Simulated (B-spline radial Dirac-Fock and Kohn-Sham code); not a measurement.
## Compton profile of Ds

System: the Ds atom in the configuration [Rn] 5f14 6d9 7p1 (not the ground configuration).

Model: the impulse approximation on configuration-average Dirac-Fock orbitals. Program: a radial finite-basis atomic code. pz is in atomic units of momentum; subshell profiles are per electron, for a selection of subshells; open shells are spread over both j values by their weights.

| pz | J total | J 4p1/2 | J 6d3/2 | J 6d5/2 | J 7p3/2 |
| --- | --- | --- | --- | --- | --- |
| 0 | 12.10 | 0.0526 | 0.310 | 0.340 | 1.42 |
| 0.2 | 11.90 | 0.0526 | 0.310 | 0.340 | 1.19 |
| 0.3 | 11.55 | 0.0526 | 0.310 | 0.339 | 0.800 |
| 0.4 | 11.17 | 0.0526 | 0.309 | 0.337 | 0.434 |
| 0.5 | 10.86 | 0.0526 | 0.306 | 0.333 | 0.205 |
| 0.6 | 10.58 | 0.0526 | 0.301 | 0.324 | 0.0886 |
| 0.8 | 10.02 | 0.0526 | 0.281 | 0.294 | 0.0177 |
| 1 | 9.354 | 0.0525 | 0.247 | 0.249 | 0.00905 |
| 1.2 | 8.610 | 0.0525 | 0.206 | 0.199 | 0.00876 |
| 1.4 | 7.868 | 0.0525 | 0.164 | 0.151 | 0.00807 |
| 1.6 | 7.192 | 0.0524 | 0.125 | 0.110 | 0.00657 |
| 1.8 | 6.613 | 0.0524 | 0.0915 | 0.0771 | 0.00488 |
| 2 | 6.138 | 0.0523 | 0.0651 | 0.0526 | 0.00338 |
| 2.5 | 5.316 | 0.0518 | 0.0254 | 0.0188 | 0.00118 |
| 3 | 4.782 | 0.0511 | 0.0103 | 0.00789 | 0.000565 |
| 4 | 3.867 | 0.0486 | 0.00590 | 0.00554 | 0.000482 |
| 5 | 3.013 | 0.0445 | 0.00528 | 0.00456 | 0.000299 |
| 7 | 1.962 | 0.0325 | 0.00169 | 0.00124 | 6.52e-05 |
| 10 | 1.317 | 0.0145 | 0.000523 | 0.000479 | 4.73e-05 |
| 15 | 0.7140 | 0.00415 | 0.000260 | 0.000197 | 7.71e-06 |
| 20 | 0.4185 | 0.00379 | 5.92e-05 | 4.75e-05 | 6.26e-06 |
| 30 | 0.1754 | 0.00124 | 3.97e-05 | 3.46e-05 | 1.12e-06 |
| 40 | 0.08769 | 0.000277 | 1.93e-05 | 1.47e-05 | < 1e-6 |
| 60 | 0.03000 | 0.000197 | 2.69e-06 | 1.68e-06 | < 1e-6 |
| 100 | 0.007803 | 6.13e-05 | < 1e-6 | < 1e-6 | < 1e-6 |

J(0) = 12.10. The 6d5/2 subshell gives the largest part, 15 %.

Mean momentum ⟨p⟩ by subshell (a.u.): 1s1/2 167, 2s1/2 58.9, 2p1/2 75.1, 2p3/2 51.2, 3s1/2 27.7, 3p1/2 32.8, 3p3/2 25.8, 3d3/2 30.9, 3d5/2 29.2, 4s1/2 14.9, 4p1/2 16.8, 4p3/2 14.0, 4d3/2 15.8, 4d5/2 15.2, 4f5/2 16.9, 4f7/2 16.6, 5s1/2 7.96, 5p1/2 8.64, 5p3/2 7.28, 5d3/2 7.66, 5d5/2 7.31, 5f5/2 6.90, 5f7/2 6.73, 6s1/2 3.64, 6p1/2 3.76, 6p3/2 2.93, 6d3/2 2.39, 6d5/2 2.17, 7p1/2 0.757, 7p3/2 0.500.

Values without a named source are computed, but for edge energies of neutral atoms, which are taken from tables.
